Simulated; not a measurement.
Input (r2SCAN/def2-TZVPD):

Input:
```yaml
crystal:
  periodic: [false, false, false]
  atoms:
    - {symbol: In, position_ang: [-0.02967168, -0.00358786, 0.01269558]}
    - {symbol: H, position_ang: [1.17788858, -0.42135877, 1.27724158]}
    - {symbol: H, position_ang: [0.15846299, 1.70811810, -0.50352042]}
    - {symbol: H, position_ang: [0.11756071, -1.11095433, -1.39580469]}
basis:
  gaussian:
    orbitals: def2-TZVPD
hamiltonian:
  xc: {name: r2SCAN}
total_charge: -1
magnetization: {spin_polarized: true, initial_magnetization: 1}
output: {forces: true}
```

End of the output:

```
mean field: 0.25 GiB planned
mean field evaluation 1: about -5223.0995 eV, gradient 1.5e1 eV
mean field evaluation 2: about -5222.9978 eV, gradient 1.6e1 eV
mean field evaluation 4: about -5224.0099 eV, gradient 2.1e-1 eV
mean field evaluation 8: about -5224.0083 eV, gradient 9.5e-3 eV
mean field evaluation 16: about -5224.0083 eV, gradient 1.4e-5 eV
mean field -5224.00834702 eV, -191.9787657930 hartree, gradient 1.4e-5 eV, S^2 0.753358; 0 other end points of the search recorded, 0 dependent functions left out
the calculation of the forces begins
reference -5224.00837619 eV, -191.9787668648 hartree; 13, 12 occupied and 70, 71 virtual orbitals, 584 factors
Total energy: -5224.00837619 eV, -191.9787668648 hartree
Atom 0 at    -0.029672    -0.003588     0.012696 Å, force     0.081883     0.009837    -0.035112 eV/Å
Atom 1 at     1.177889    -0.421359     1.277242 Å, force    -0.070550     0.026716    -0.080943 eV/Å
Atom 2 at     0.158463     1.708118    -0.503520 Å, force    -0.006913    -0.106216     0.030221 eV/Å
Atom 3 at     0.117561    -1.110954    -1.395805 Å, force    -0.004420     0.069662     0.085834 eV/Å
Dipole moment:    -0.026821    -0.003244     0.011474 e Å
```
